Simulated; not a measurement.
The numbers below are computed, except where a source is named.
Pu4+, 90 electrons, occupied as [Hg] 5f5 6p5 (not the ground configuration). Level of theory: scalar-relativistic Kohn-Sham, PBE, spin-polarised, spherical densities, finite nucleus; open shells are filled with parallel spins first (spin-orbit coupling, left out, can overturn this in heavy ions); Fermi nuclear charge, rms radius 5.8948 fm (a radial shooting solver on a logarithmic mesh with Libxc functionals).

Local quantities along the radius. ELF = 1/(1 + alpha^2) is the electron localisation function; alpha = (tau - tau_W)/tau_unif compares the Pauli kinetic energy density with that of the uniform gas (summed over spins); s = |grad rho|/(2 (3 pi^2)^(1/3) rho^(4/3)) is the reduced gradient. tau is taken from the large components.

r (bohr)     ELF    alpha       s
0.0005334  1.000  0.01643   1.308
0.0006209  1.000  0.01720   1.200
0.0007228  1.000  0.01812   1.105
0.0008415  1.000  0.01921   1.020
0.0009718  1.000  0.02046  0.9504
0.001131   1.000  0.02204  0.8861
0.001317   0.999  0.02398  0.8310
0.001533   0.999  0.02637  0.7844
0.001785   0.999  0.02937  0.7457
0.002078   0.999  0.03317  0.7144
0.002419   0.999  0.03807  0.6901
0.002816   0.998  0.04449  0.6725
0.003253   0.997  0.05256  0.6619
0.003786   0.996  0.06409  0.6569
0.004408   0.994  0.08019  0.6583
0.005132   0.989   0.1033  0.6660
0.005974   0.982   0.1372  0.6797
0.006955   0.966   0.1884  0.6986
0.008096   0.933   0.2671  0.7205
0.009426   0.869   0.3890  0.7407
0.01089    0.760   0.5624  0.7503
0.01267    0.599   0.8185  0.7360
0.01475    0.443    1.122  0.6795
0.01717    0.351    1.361  0.5737
0.01999    0.342    1.388  0.4424
0.02328    0.414    1.190  0.3343
0.0271     0.543   0.9175  0.2843
0.03155    0.667   0.7058  0.2915
0.03643    0.735   0.6012  0.3336
0.04241    0.738   0.5962  0.3960
0.04937    0.661   0.7163  0.4548
0.05748    0.508   0.9842  0.4733
0.06692    0.373    1.296  0.4072
0.0779     0.364    1.321  0.2795
0.09069    0.489    1.023  0.2036
0.1056     0.643   0.7456  0.2287
0.1219     0.705   0.6474  0.3116
0.1419     0.641   0.7487  0.4138
0.1652     0.443    1.122  0.4537
0.1924     0.309    1.495  0.3296
0.224      0.404    1.214  0.1707
0.2607     0.615   0.7912  0.1751
0.3035     0.714   0.6325  0.2854
0.3533     0.671   0.7003  0.4288
0.4081     0.500    1.001  0.5404
0.4751     0.319    1.461  0.5081
0.553      0.362    1.328  0.3384
0.6438     0.566   0.8758  0.2991
0.7495     0.646   0.7399  0.3882
0.8726     0.572   0.8654  0.4967
1.016      0.453    1.099  0.5531
1.183      0.417    1.182  0.5454
1.366      0.481    1.039  0.5582
1.59       0.562   0.8822  0.6711
1.851      0.565   0.8766  0.9117
2.155      0.457    1.091   1.325
2.508      0.259    1.693   2.027
2.92       0.087    3.241   3.297
3.4        0.017    7.707   5.830
3.958      0.002    23.24   11.37
4.571      0.000    83.45   23.58
5.321      0.000    412.0   57.04

On this mesh the ELF has minima near r = 0.020, 0.078, 0.19, 0.48, 1.2 bohr, which separate the shells, and maxima near 0.042 (0.74), 0.12 (0.70), 0.30 (0.71), 0.75 (0.65), 1.9 (0.57).

Cost: the calculation behind this took 0.34 s on one thread (processor not recorded).
